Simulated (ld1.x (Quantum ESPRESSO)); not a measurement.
Pseudopotential generation for Ta (Z = 73): RRKJ, PBE, scalar-relativistic.

tantalum, norm-conserving RRKJ (Kleinman–Bylander form), made with ld1.x (Quantum ESPRESSO) 7.5 (PBE, scalar-relativistic). Core [Kr] 4d10 4f14 5s2, reference 5p6 5d3 6s1.75 6p0.25. Waves: 6s (bound): rc 2.00 bohr; 5p (bound): rc 1.70 bohr; 5d (bound): rc 2.15 bohr. Local part: all-electron potential smoothed inside 1.40 bohr (lloc = -1). Core correction: a·sin(br)/r model core, default radius (core density twice the valence density).

Occupied shells without a wave of their own: 6p. They enter only through the test configuration that unscreens the potential, and ld1.x also counts them in the model core charge.

All-electron outer shells of the reference configuration (PBE, scalar-relativistic, ld1.x):

```json
{"shell": "5s", "level (eV)": "-73.40", "outermost node (bohr)": "0.54", "outermost maximum (bohr)": "0.98"}
{"shell": "5p", "level (eV)": "-39.80", "outermost node (bohr)": "0.58", "outermost maximum (bohr)": "1.13"}
{"shell": "4f", "level (eV)": "-25.10", "outermost node (bohr)": "–", "outermost maximum (bohr)": "0.44"}
{"shell": "6s", "level (eV)": "-5.70", "outermost node (bohr)": "1.32", "outermost maximum (bohr)": "2.74"}
{"shell": "5d", "level (eV)": "-3.93", "outermost node (bohr)": "0.65", "outermost maximum (bohr)": "1.58"}
{"shell": "6p", "level (eV)": "-1.59", "outermost node (bohr)": "1.59", "outermost maximum (bohr)": "3.85"}
```

**Question.** Does this generation succeed?

**Answer.** No. ld1.x (Quantum ESPRESSO) 7.5 stopped with "compute_chi: n is too large": the Bessel-function wave could not be built (negative determinant in compute_phi), and the routine for χ then failed on it.

Run time: the run behind this lasted 0.16 s of wall time on one thread (processor not recorded).
